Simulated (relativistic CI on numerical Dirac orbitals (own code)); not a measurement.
**Md: q coefficients and field-shift factors**

Calculated at this level of theory: Dirac-Coulomb-Breit CI, orbitals from a KLI potential per configuration, valence Slater integrals scaled by 0.85, P86 correlation energy added to each configuration, derivatives by finite differences, QED left out (own radial code, finite nucleus).

CI space (outside the closed core [Rn]): 5f13 7s2, 5f13 7s 7p, 5f13 7p2, 5f13 7s 7d, 5f13 6d2, 5f14 7s, 5f13 7s 6d, 5f14 7p. The list is cut by size and lacks configurations that can hold low levels.

With x = (α/α₀)² − 1 an excitation energy changes as ω = ω₀ + qx; K = 2q/ω₀ is the relative enhancement. Terms are leading LS components, so labels can repeat. The field-shift factor is F = δν/δ⟨r²⟩ for the transition from the lowest level.

Lowest level 5f13 7s2 2F°_7/2.

```csv
Level,ω₀ (cm⁻¹),q (cm⁻¹),K,F (GHz/fm²)
5f13 7s2 2F°_5/2,15954.7,12170,1.53,6.61
5f13 7s 7p 4D_7/2,16511.3,10880,1.32,-92.2
5f13 7s 7p 2G_7/2,18129.1,13850,1.53,-96.2
5f13 7s 7p 4G_9/2,18380.9,13720,1.49,-95.1
5f13 7s 7p 4D_5/2,18717.2,14110,1.51,-96.3
5f13 7s 7p 4G_11/2,21366.3,18400,1.72,-97.4
5f13 7s 7p 2D_3/2,21865.9,19000,1.74,-99.7
5f13 7s 7p 2F_5/2,22078.9,18810,1.7,-99.1
5f13 7s 7p 4F_9/2,22087.1,18570,1.68,-97.7
5f13 7s 7p 2F_7/2,22180.6,18710,1.69,-98.4
5f13 7s 6d 4P°_5/2,23226.6,22480,1.94,-105
5f13 7s 6d 4H°_13/2,25132.0,20480,1.63,-94.1
5f13 7s 6d 2P°_3/2,25368.5,24350,1.92,-113
```

Correlation outside the listed configurations is missing or only estimated: errors of thousands of cm⁻¹ between configurations and terms are usual at this charge. Rates and lifetimes follow the computed energies and can be off by large factors. The fine structure of a lone outer electron comes out too small, for d and f at times inverted, and misplaced configurations move strength between like terms.
